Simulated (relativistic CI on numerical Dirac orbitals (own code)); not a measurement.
## Electric-dipole transitions in Am³⁺

Method of calculation: Dirac-Coulomb-Breit CI, orbitals from a KLI potential per configuration, QED by a radiative potential, valence Slater integrals scaled by 0.85, P86 correlation energy added to each configuration (own radial code, finite nucleus).

Configuration list (outside the closed core [Rn]): 5f6, 5f5 6d, 5f5 7s, 5f5 8s, 5f5 7d, 5f5 9s, 5f4 7s2, 5f3 6d 7s2, 5f3 7s2 8s, 5f3 7s2 7d, 5f3 7s2 9s. Double excitations out of closed p, d and f shells are left out; levels of such configurations are missing from the list, as are those of other unlisted configurations, and high levels can miss mixing partners.

| λ vac (Å) | Lower | Upper | A (s⁻¹) | log gf | S velocity/length |
| --- | --- | --- | --- | --- | --- |
| 1570.6 | 5f6 7F_2 [3] | 5f5 6d 7F°_3 [286] | 1.67e+08 | -0.36 | 0.68 |
| 1572.4 | 5f6 7F_1 [2] | 5f5 6d 7F°_2 [252] | 1.86e+08 | -0.46 | 0.67 |
| 1576.6 | 5f6 7F_4 [5] | 5f5 6d 7F°_5 [338] | 7.30e+07 | -0.52 | 0.69 |
| 1577.0 | 5f6 7F_3 [4] | 5f5 6d 7F°_4 [308] | 1.28e+08 | -0.37 | 0.66 |
| 1592.6 | 5f6 7F_0 [1] | 5f5 6d 7F°_1 [219] | 1.80e+08 | -0.69 | 0.71 |
| 1614.7 | 5f6 7F_6 [7] | 5f5 6d 7F°_6 [362] | 3.24e+08 | 0.22 | 0.68 |
| 1619.5 | 5f6 7F_5 [6] | 5f5 6d 7F°_5 [338] | 1.47e+08 | -0.20 | 0.69 |
| 1627.6 | 5f6 7F_3 [4] | 5f5 6d 7F°_3 [286] | 1.39e+08 | -0.41 | 0.69 |
| 1627.7 | 5f6 7F_4 [5] | 5f5 6d 7F°_4 [308] | 1.22e+08 | -0.36 | 0.72 |
| 1629.8 | 5f6 7F_6 [7] | 5f5 6d 5I°_6 [348] | 9.36e+07 | -0.31 | 0.72 |
| 1651.4 | 5f6 7F_6 [7] | 5f5 6d 7F°_5 [338] | 1.04e+08 | -0.33 | 0.63 |
| 1673.5 | 5f6 7F_5 [6] | 5f5 6d 7F°_4 [308] | 1.23e+08 | -0.33 | 0.66 |
| 1681.7 | 5f6 7F_4 [5] | 5f5 6d 7F°_3 [286] | 1.09e+08 | -0.49 | 0.68 |
| 1697.9 | 5f6 7F_3 [4] | 5f5 6d 7F°_2 [252] | 2.02e+08 | -0.36 | 0.71 |
| 1732.8 | 5f6 7F_5 [6] | 5f5 6d 7G°_6 [284] | 9.90e+07 | -0.24 | 0.82 |
| 1746.4 | 5f6 7F_3 [4] | 5f5 6d 7G°_4 [233] | 8.79e+07 | -0.44 | 0.81 |
| 1751.2 | 5f6 7F_4 [5] | 5f5 6d 7G°_5 [256] | 6.59e+07 | -0.48 | 0.83 |
| 1780.2 | 5f6 7F_2 [3] | 5f5 6d 7G°_3 [199] | 8.94e+07 | -0.53 | 0.84 |
| 1837.7 | 5f6 7F_6 [7] | 5f5 6d 7G°_7 [260] | 8.43e+07 | -0.19 | 0.94 |
| 1856.4 | 5f6 7F_5 [6] | 5f5 6d 7G°_6 [239] | 4.68e+07 | -0.50 | 0.93 |

Terms are leading LS components. Brackets give the number of a level in order of energy, since labels repeat. The list gives strong lines, with weight on those to low levels, among the lowest 400 of 6282 levels, so that lines to higher ones, which can be the strongest, are missing, and without lines across small gaps between configurations, and without 21 lines that miss the measured interval by over 3.5 %, start from a term whose rates miss tabulated ones by over 60 %, have gauges far apart or, lacking measured levels, span too small a gap for the errors found; lines with a level outside our table were not tested and can miss by more. Levels whose partners in the same complex of configurations lie outside the list can be far off, and so can their lines. Rates are taken at the computed energies, electric ones in the length gauge. A velocity-to-length ratio far from 1 marks an uncertain rate.

For a near-neutral ion this model can misplace configurations by up to about 10,000 cm⁻¹ (more where the count of f electrons changes) and terms by 10 to 25 % of their spread. Rates follow the energies as ν³ (E1, M1) or ν⁵ (E2), so they and the lifetimes can be off by large factors. The fine structure of a lone outer electron comes out too small, for d and f at times inverted, and misplaced configurations move strength between like terms.

LS names give the leading component of a level, which can be under half, so a name can repeat, a term be missing and a line seem to break the LS rules.

The calculation behind this needed 9 s (wall time) on one thread of Arm Neoverse V1. The host was shared, so the time is rough.
